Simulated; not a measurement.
Reaction: H2SO4 (SMILES O=S(O)(=O)O) + H+ → H3SO4+ (SMILES O=S(=O)(O)[OH2+]) (another site lies 15 kcal/mol lower at wB97M-V/def2-TZVPD)
Each species at its own B3LYP-D3(BJ)/def2-TZVP minimum, one conformer.

Quantity: proton affinity (electronic), positive where energy is released, in kJ/mol. Open shells are spin-unrestricted; no spin-orbit coupling. CBS(X,Y): correlation extrapolated as X^-3, Hartree-Fock from the larger set. A bracket is a step between two methods taken in the basis named. Functionals run without relativity, which enters their misses. Double hybrids freeze cores in their MP2 part. 'core' is core correlation in cc-pwCVTZ (1s frozen past Ne), 'X2C' scalar relativity in cc-pVTZ-DK, both at CCSD(T).

CCSD(T)/CBS(cc-pV(T+d)Z,cc-pV(Q+d)Z) + [CCSDT(Q) - CCSD(T)]/cc-pV(D+d)Z + core + X2C gives 672.2 kJ/mol.

Problem. What does PBE/def2-TZVPD give here, and how do the other levels compare?

Solution. PBE gives 695.9 kJ/mol, 23.7 kJ/mol above it. Differences of the others: r2SCAN/def2-TZVPD 16.0; PBE0/def2-TZVPD 5.6; B2PLYP/def2-TZVPD 6.3; CCSD(T)/CBS(cc-pV(T+d)Z,cc-pV(Q+d)Z) + core + X2C -1.5 kJ/mol. Nearer than PBE: r2SCAN/def2-TZVPD, PBE0/def2-TZVPD, B2PLYP/def2-TZVPD, CCSD(T)/CBS(cc-pV(T+d)Z,cc-pV(Q+d)Z) + core + X2C.
